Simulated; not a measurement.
Q: Po I, 84 electrons, occupied as [Hg] 6p4 (the NIST ground configuration). All-electron calculation, Dirac Kohn-Sham, XLYP, spin-unpolarised, spherical densities, finite nucleus; open shells fill j = l - 1/2 first; Fermi nuclear charge, rms radius 5.5628 fm. Program: a radial shooting solver on a logarithmic mesh with Libxc functionals. Some entries of the table are withheld. Estimate them.

| orbital | occ. | eigenvalue (Ry) | <1/r> (bohr^-1) | r(max) (bohr) |
|---|---|---|---|---|
| 1s1/2 | 2 | -6838.900 | 105.1 | 0.009479 |
| 2s1/2 | 2 | -1233.225 | 26.12 | 0.05548 |
| 2p1/2 | 2 | -1186.068 | 26.08 | (1) |
| 2p3/2 | 4 | -1005.482 | 20.52 | (2) |
| 3s1/2 | 2 | -299.2051 | 9.569 | 0.1561 |
| 3p1/2 | 2 | -277.7216 | 9.484 | 0.1452 |
| 3p3/2 | 4 | -237.1514 | 8.026 | 0.1612 |
| 3d3/2 | 4 | -201.8193 | 7.927 | 0.1249 |
| 3d5/2 | 6 | -193.2508 | 7.608 | 0.1293 |
| 4s1/2 | 2 | -69.51001 | 4.074 | 0.3501 |
| 4p1/2 | 2 | -60.09889 | (3) | 0.3471 |
| 4p3/2 | 4 | -50.03238 | (4) | 0.3793 |
| 4d3/2 | 4 | -34.69213 | 3.269 | 0.3696 |
| 4d5/2 | 6 | -32.81379 | 3.157 | 0.3793 |
| 4f5/2 | 6 | -12.86170 | 2.836 | 0.3324 |
| 5s1/2 | 2 | -12.52416 | 1.720 | 0.7540 |
| 4f7/2 | 8 | -12.42229 | 2.793 | 0.3368 |
| 5p1/2 | 2 | -9.20532 | 1.600 | 0.7866 |
| 5p3/2 | 4 | -7.20703 | 1.415 | 0.8620 |
| 5d3/2 | 4 | (5) | 1.142 | (6) |
| 5d5/2 | 6 | (7) | 1.099 | (8) |
| 6s1/2 | 2 | -1.20036 | 0.6276 | 1.792 |
| 6p1/2 | 2 | -0.51545 | 0.5016 | 2.100 |
| 6p3/2 | 2 | -0.34167 | 0.4241 | 2.406 |

A: 
(1) 2p1/2 r(max) (bohr): 0.04040
(2) 2p3/2 r(max) (bohr): 0.04835
(3) 4p1/2 <1/r> (bohr^-1): 3.966
(4) 4p3/2 <1/r> (bohr^-1): 3.462
(5) 5d3/2 eigenvalue (Ry): -2.52781
(6) 5d3/2 r(max) (bohr): 0.9820
(7) 5d5/2 eigenvalue (Ry): -2.27519
(8) 5d5/2 r(max) (bohr): 1.011

The run behind this took 0.21 s of wall time on one thread (processor not recorded).
